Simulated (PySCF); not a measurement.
Stepwise substitution at one centre (Si C2H5-H). All species are isolated molecules in the gas phase. One relaxed conformer stands for each flexible species; it need not be the lowest. Strings in code marks are SMILES.

The LUMO from two functionals at the same geometries (B3LYP-D3(BJ)/def2-SVP), both in PySCF: PBE-D3(BJ)/def2-TZVP and B3LYP-D3(BJ)/def2-TZVP. B3LYP has the VWN-RPA correlation part, as in Gaussian. A LUMO above zero is unbound: its level, and that of one just below zero, depends strongly on the basis, which here has no diffuse functions, so neither the levels nor their trend give electron affinities. 

```csv
species,PBE-D3(BJ)/def2-TZVP (eV),B3LYP-D3(BJ)/def2-TZVP (eV)
0 of 4 C2H5 replaced by H (`CC[Si](CC)(CC)CC`),0.13,0.61
1 of 4 C2H5 replaced by H (`C([SiH](CC)CC)C`),0.36,0.83
"2 of 4 C2H5 replaced by H (`CC[SiH2]CC` (C–C–Si–C torsion 180°, C–Si–C–C torsion 180°))",0.06,0.59
3 of 4 C2H5 replaced by H,-0.11,0.42
```

Over these rows, drawn at random from the members with no instability flagged (it was tested for open shells, ions and some series alone), PBE minus B3LYP-D3(BJ): mean -0.50 eV, from -0.53 eV to -0.48 eV.
